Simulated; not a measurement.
Reaction (cleavage of the B–Ga bond): `[BH2][Ga]([BH2])[F]` + `CCN` → `BNCC` + `[BH2][GaH][F]`

Isolated molecules relaxed with PBE0-D4/def2-TZVP; ΔE leaves out vibrations. CBS: MP2 limit from def2 TZ/QZ plus the TZ coupled-cluster correction, frozen cores. DFT in def2-TZVPP. For Ga outer-core shells are correlated without core-valence functions, which leaves a few kJ/mol of doubt a bond. Scalar relativity is left out up to krypton. One conformer a species, not always the lowest.

CCSD(T)/CBS gives -1.77 eV.

(1) Another level gave -1.85 eV. Which?
A. LDA (SPW92)/def2-TZVPP
B. B2PLYP/def2-TZVPP
C. RPA@PBE/def2-TZVPP
D. CCSD(T)/def2-TZVPP

(2) What do rigid-rotor, harmonic-oscillator terms from PBE0-D4/def2-TZVP frequencies (298.15 K, 1 bar) make of the CCSD(T)/CBS value? (An estimate is asked.)

Largest T1 diagnostic among the species: 0.014.

Answers

(1) B. B2PLYP -1.85, CCSD(T)/def2-TZVPP -1.80, RPA@PBE/def2-TZVPP -1.76, LDA (SPW92) -2.01 eV.

(2) The calculation gave: ΔZPE = -0.01 eV, ΔH = -1.81 eV, ΔS = -9 J/(mol·K), ΔG = -1.78 eV.

Leaving LDA and LC-ωPBE aside and taking each functional with its dispersion term where it has one, the values, not all of them listed here, spread over 0.11 eV, from CAM-B3LYP-D4 to revPBE-D4. LDA lies −0.20 eV from PBE without D4. In def2-TZVPP, CCSD(T) changes the Hartree–Fock value by −0.03 eV (the triples alone add −0.02 eV) and MP2 changes it by −0.10 eV.

CCSD(T)/CBS has its own doubt, a few kJ/mol and more with outer-core shells, so smaller differences from it don't rank the levels.

Wall-clock times of runs on species here (6 to 12 atoms): revPBE-D4/def2-TZVPP single point (4 runs), 0.9 to 3.1 s each; CAM-B3LYP-D4/def2-TZVPP single point (4 runs), 1.4 to 6 s each; B3LYP-D4/def2-TZVPP single point (4 runs), 1.6 to 8 s each; PBE0-D4/def2-TZVP vibrational analysis (4 runs), 44 s to 2.9 min each. They ran on 2 threads of Arm Neoverse V2 or Intel Xeon at 2.7 GHz (where recorded). Some hosts were shared, and the program was a development build.
